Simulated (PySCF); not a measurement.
# CH7B2NO: core ionisation energies

Compound: CH7B2NO.
Atom-mapped SMILES: `[BH2:1][NH:2][BH:3][O:4][CH3:5]`

Computed, not measured: delta-SCF UKS SCAN, pcX-2 on the ionised atom, pcseg-1 elsewhere, spin-free X2C (PySCF 2.14.0). Vertical ΔSCF values, vacuum level as zero.

Problem. List the computed XPS lines with their assignment.

Solution. 
```tsv
atom(s)	environment	level	binding energy (eV)	above the level's lowest (eV)	count
O4	boron-bound oxygen	O 1s	538.80	0.00	1
N2	boron-bound nitrogen	N 1s	405.00	0.00	1
C5	methoxy carbon	C 1s	292.66	0.00	1
B3	three-coordinate boron	B 1s	196.74	+1.04	1
B1	three-coordinate boron	B 1s	195.70	0.00	1
```

Lowest listed B 1s: B1, bonded to N and 2 H. Highest, 1.04 eV above it: B3, bonded to O, N and H. Summing the Pauling electronegativity differences to the bonded atoms, each weighted by its formal bond order, gives +1.32 for the lowest site and +2.56 for the highest.

Problem. What is the longest wavelength that can ionise N 1s of N2 (atom 2) vertically?

Solution. λ = hc/E = 12398.42 eV Å / 405.00 eV = 30.613 Å.

Problem. Which photon energy gives electrons from N 1s of N2 a kinetic energy of 50 eV, and what is their de Broglie wavelength?

Solution. hν = 405.00 + 50 = 455.00 eV, recoil neglected; λ = 12.264 Å/√(E/eV) = 1.73 Å.

The unrestricted hole states depart most from a pure doublet (⟨S²⟩ = 0.75; over 0.85 named) for B 1s of B1 (0.91), which makes this value less certain. The structure is a single PBE0-D3(BJ)/def2-SVP conformer in the gas phase; no vibrational or solvent corrections.

The values belong to the conformer `[BH2:1][NH:2][BH:3][O:4][CH3:5]`: B1–N2–B3–O4 180°, N2–B3–O4–C5 179°.

Timing: the PySCF run behind this (12 atoms in its input) took 36 s (wall time) on one thread (processor not recorded).
